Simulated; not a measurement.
The astatine ion At29+, configuration [Kr] 4d10 4f10.

Method: non-relativistic Kohn-Sham, LDA (Slater exchange, Perdew-Wang correlation), spin-unpolarised, spherical densities, point nucleus; relativity is left out, which matters for an element this heavy; computed with a radial shooting solver on a logarithmic mesh with Libxc functionals.

Energy parts (hartree):
total: -20867.8372
kinetic: 20862.7271
electron-nucleus: -47714.8386
Hartree: 6323.4063
exchange-correlation: -339.1320

Orbitals (lengths in bohr, moments of r in powers of bohr; r(90%) holds 90 % of the orbital's charge):
orbital,occ.,eigenvalue (hartree),r(90%),<r^2>,<r^4>,<1/r>
1s,2,-3160.735,0.0316,0.0004237,4.520e-07,84.40
2s,2,-564.9076,0.114,0.006547,0.00007169,19.94
2p,6,-546.1815,0.102,0.004816,0.00004462,19.99
3s,2,-161.5505,0.272,0.03981,0.002346,7.806
3p,6,-152.5663,0.264,0.03645,0.002050,7.768
3d,10,-135.7664,0.238,0.02779,0.001331,7.707
4s,2,-60.24314,0.561,0.1754,0.04323,3.577
4p,6,-56.19959,0.566,0.1760,0.04431,3.507
4d,10,-48.72582,0.572,0.1739,0.04535,3.370
4f,10,-38.62926,0.567,0.1595,0.04254,3.153

The highest occupied level is 4f at -1051.2 eV. Virial ratio -V/T = 2.00024. The electron density at the nucleus is 4.41e+05 e/bohr^3.

The run behind this took 0.1 s on one thread (processor not recorded).
